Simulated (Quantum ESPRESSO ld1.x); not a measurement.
Ac III, configuration [Rn] 5f0.5 7s0.5 (fractional occupations, a model configuration). Method: scalar-relativistic Kohn-Sham, LDA (Slater exchange, Perdew-Wang correlation), spin-polarised, spherical densities, point nucleus; open shells are filled with parallel spins first; computed with ld1.x of Quantum ESPRESSO 7.5. Some entries of the table are withheld. Estimate them.

| orbital | occ. | eigenvalue (eV) | r(max) (bohr) | <r> (bohr) |
|---|---|---|---|---|
| 1s up | 1 | -107055.700 | 0.0086 | 0.01432 |
| 1s down | 1 | -107055.695 | 0.0086 | 0.01432 |
| 2s up | 1 | -19773.934 | 0.051 | 0.06019 |
| 2s down | 1 | -19773.930 | 0.051 | 0.06019 |
| 2p up | 3 | -16605.659 | 0.043 | 0.05564 |
| 2p down | 3 | -16605.656 | 0.043 | 0.05564 |
| 3s up | 1 | -4939.170 | 0.143 | 0.1553 |
| 3s down | 1 | -4939.142 | 0.143 | 0.1553 |
| 3p up | 3 | -4052.449 | 0.145 | 0.1588 |
| 3p down | 3 | -4052.420 | 0.145 | 0.1588 |
| 3d up | 5 | -3244.591 | 0.119 | 0.1443 |
| 3d down | 5 | -3244.569 | 0.119 | 0.1443 |
| 4s up | 1 | -1234.965 | 0.321 | 0.3378 |
| 4s down | 1 | -1234.941 | 0.321 | 0.3378 |
| 4p up | 3 | -945.026 | 0.342 | 0.3628 |
| 4p down | 3 | -945.004 | 0.342 | 0.3628 |
| 4d up | 5 | -640.437 | 0.345 | 0.3776 |
| 4d down | 5 | -640.413 | 0.345 | 0.3775 |
| 4f up | 7 | -312.490 | 0.301 | 0.3788 |
| 4f down | 7 | -312.457 | 0.301 | 0.3788 |
| 5s up | 1 | -274.336 | 0.675 | 0.7136 |
| 5s down | 1 | -274.231 | 0.675 | 0.7135 |
| 5p up | 3 | -186.610 | 0.749 | 0.8050 |
| 5p down | 3 | -186.467 | 0.749 | 0.8047 |
| 5d up | 5 | -91.792 | 0.858 | 0.9627 |
| 5d down | 5 | -91.596 | 0.858 | 0.9623 |
| 6s up | 1 | -52.941 | 1.47 | 1.600 |
| 6s down | 1 | -52.664 | 1.47 | 1.600 |
| 6p up | 3 | -32.458 | 1.75 | (1) |
| 6p down | 3 | -32.162 | 1.75 | (2) |
| 7s up | 0.5 | -14.408 | 3.43 | 3.727 |
| 7s down | 0 | -13.908 | 3.43 | 3.741 |
| 5f up | 0.5 | -11.959 | (3) | (4) |
| 5f down | 0 | -11.649 | (5) | (6) |

Answer. 
(1) 6p up <r> (bohr): 1.967
(2) 6p down <r> (bohr): 1.963
(3) 5f up r(max) (bohr): 1.27
(4) 5f up <r> (bohr): 1.871
(5) 5f down r(max) (bohr): 1.27
(6) 5f down <r> (bohr): 1.856

The run behind this took 0.98 s (wall time) on one thread (processor not recorded).
